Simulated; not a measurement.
Values are calculated unless marked as measured or tabulated.
Task: Valence configurations of the neptunium ion Np3+ (all share [Rn]). Code: a radial shooting solver on a logarithmic mesh with Libxc functionals. Model: scalar-relativistic Kohn-Sham, r2SCAN, spin-polarised, spherical densities, finite nucleus; open shells are filled with parallel spins first (spin-orbit coupling, left out, can overturn this in heavy ions); meta-GGA in the generalised Kohn-Sham scheme; Fermi nuclear charge, rms radius 5.7436 fm. Order these by energy: 5f2.5 7p1.5; 5f1.5 7p2.5; 5f3 6d1; 5f3.5 7p0.5; 5f2 7p2; 5f3.5 7s0.5; 5f4; 5f2 6d2; 5f3 7p1; 5f3 7s1.

Result: From the lowest, in eV above it: 5f4 0.000; 5f3.5 7s0.5 3.497; 5f3 6d1 6.346; 5f3.5 7p0.5 6.553; 5f3 7s1 7.591; 5f3 7p1 14.047; 5f2 6d2 14.547; 5f2.5 7p1.5 22.636; 5f2 7p2 32.421; 5f1.5 7p2.5 43.458. NIST lists [Rn] 5f4 as the ground configuration; this level of theory agrees among the configurations tried. The energies are those of spherical high-spin densities, not of single terms.

Timing: 10 timed runs behind this took 0.27 to 0.29 s of wall time each (median 0.28 s), on one thread (processor not recorded).
